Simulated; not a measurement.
Computed with an electronic-structure code on PBE0-D4/def2-TZVP structures; ΔE is electronic, products minus reactants. CCSD(T)/CBS is the MP2 limit (def2-TZVPP, def2-QZVPP) plus CCSD(T) − MP2 in def2-TZVPP, frozen cores. This one scheme is used for every species. DFT in def2-TZVPP. B3LYP here is the variant with VWN-RPA as its local correlation; programs differ in this. Each species was taken in one conformer, which may not be the lowest.

`FCO[SiH2]BCl` + BH₃ → `[SiH3]BCl` + `BOCF`  (redistribution)

```
             level  ΔE (kJ/mol)
          B3LYP-D4        -63.1
            r2SCAN        -67.2
SCS-MP2/def2-TZVPP        -57.5
   CCSD/def2-TZVPP        -61.0
CCSD(T)/def2-TZVPP        -63.2
     HF/def2-QZVPP        -50.7
    MP2/def2-QZVPP        -58.0
SCS-MP2/def2-QZVPP        -56.2
```

(1) What does CCSD(T)/CBS give? (Estimate.)

Largest T1 diagnostic among the species: 0.014.

Results:

(1) The program gave: -60.7 kJ/mol. The listed levels differ from it by -2.4, -6.5, 3.2, -0.3, -2.5, 10.0, 2.7, 4.5 kJ/mol.

From PBE to PBE0 (25 % exact exchange), in def2-TZVPP and without D4, ΔE moves by +6.1 kJ/mol. The D4 term adds +5.7 kJ/mol with B3LYP and +3.4 kJ/mol with PBE0; it sums over pairs of atoms, weighted by their polarisabilities, and B3LYP, whose exchange is more repulsive, gets the larger term. In def2-TZVPP, CCSD(T) changes the Hartree–Fock value by −12.1 kJ/mol (the triples alone add −2.2 kJ/mol) and MP2 changes it by −8.5 kJ/mol.

CCSD(T)/CBS has its own doubt, a few kJ/mol and more with outer-core shells, so smaller differences from it don't rank the levels.

Wall times of runs on species here (4 to 11 atoms): PBE0-D4/def2-TZVPP single point (4 runs), 0.45 to 3.8 s each on 2 to 4 threads; PBE0-D4/def2-TZVP vibrational analysis (3 runs), 3.5 to 76 s each on 2 threads. They ran on various AMD EPYC, Arm Neoverse and Intel Xeon processors (where recorded). Some hosts were shared with other jobs. The program was a development build.
